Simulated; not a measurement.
Reaction (substitution at a C–C bond): `C#CCCN` + H₂Se → `C#CC[SeH]` + CH₃NH₂

Isolated molecules relaxed with PBE0-D4/def2-TZVP; ΔE leaves out vibrations. CBS: MP2 limit from def2 TZ/QZ plus the TZ coupled-cluster correction, frozen cores. DFT in def2-TZVPP. B3LYP here is the variant with VWN-RPA as its local correlation; programs differ in this. For Se outer-core shells are correlated without core-valence functions, which leaves a few kJ/mol of doubt a bond. Scalar relativity is left out up to krypton. One conformer a species, not always the lowest.

(1) Is it downhill or uphill in electronic energy at CCSD(T)/CBS, and by how much? (Estimate.)

(2) What do these levels give: PBE-D4, r2SCAN-D4, PBE0-D4, ωB97X-V, ωB97M-V, r2SCAN, B3LYP, HF/def2-QZVPP, MP2/def2-QZVPP, SCS-MP2/def2-QZVPP, HF/CBS(def2), CCSD/CBS(def2)? (An estimate is asked.)

Largest T1 diagnostic among the species: 0.010.

Answers

(1) Computed: Uphill: ΔE = +5.4 kcal/mol.

(2) The program gave: PBE-D4 4.2, r2SCAN-D4 5.2, PBE0-D4 5.2, ωB97X-V 5.9, ωB97M-V 5.8, r2SCAN 5.1, B3LYP 4.3, HF/def2-QZVPP 6.2, MP2/def2-QZVPP 4.5, SCS-MP2/def2-QZVPP 4.4, HF/CBS(def2) 6.2, CCSD/CBS(def2) 5.7 kcal/mol.

In def2-TZVPP, CCSD(T) changes the Hartree–Fock value by −0.9 kcal/mol (the triples alone add −0.3 kcal/mol) and MP2 changes it by −1.8 kcal/mol. From PBE to PBE0 (25 % exact exchange), in def2-TZVPP and without D4, ΔE moves by +0.9 kcal/mol.

Wall-clock times of runs on species here (3 to 12 atoms): PBE-D4/def2-TZVPP single point (4 runs), 0.8 to 3.8 s each; CCSD(T)/def2-TZVPP single point (4 runs), 1.4 s to 3.6 min each. They ran on 2 to 4 threads of various AMD EPYC and Arm Neoverse processors (where recorded). Some hosts were shared, so the times are rough. The program was a development build.
